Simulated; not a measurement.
Species: Ca7+. Configuration: [Ne] 3s2 3p1.

Method: Dirac Kohn-Sham, LDA (Slater exchange, Perdew-Zunger correlation), spin-unpolarised, spherical densities, finite nucleus; open shells fill j = l - 1/2 first; Fermi nuclear charge, rms radius 3.4776 fm; computed with a radial shooting solver on a logarithmic mesh with Libxc functionals.

Energy parts (eV):
| part | energy |
|---|---|
| total | -18011.536 |
| kinetic | 18151.457 |
| electron-nucleus | -41094.479 |
| Hartree | 5761.734 |
| exchange-correlation | -830.248 |

Orbitals (lengths in bohr, moments of r in powers of bohr):
| orbital | occ. | eigenvalue (eV) | <r^4> |
|---|---|---|---|
| 1s1/2 | 2 | -4079.479 | 0.0001636 |
| 2s1/2 | 2 | -546.6235 | 0.04275 |
| 2p1/2 | 2 | -471.7035 | 0.03447 |
| 2p3/2 | 4 | -467.9547 | 0.03537 |
| 3s1/2 | 2 | -157.3204 | 2.119 |
| 3p1/2 | 1 | -136.8251 | 2.469 |
| 3p3/2 | 0 | -136.2288 | 2.508 |
| 3d3/2 | 0 | -105.7718 | 2.899 |
| 3d5/2 | 0 | -105.7012 | 2.908 |
| 4s1/2 | 0 | -70.3660 | 34.25 |

The highest occupied level is 3p1/2 at -136.83 eV. Summed over all electrons, <r^2> = 4.745 bohr^2, which gives a Langevin (diamagnetic) susceptibility term of -3.76 x 10^-6 cm^3/mol. The density falls to 0.001 e/bohr^3 at r = 2.24 bohr.

Run time: the run behind this took 0.09 s of wall time on one thread of Intel Xeon Platinum 8259CL. The host was shared, so the time is rough.
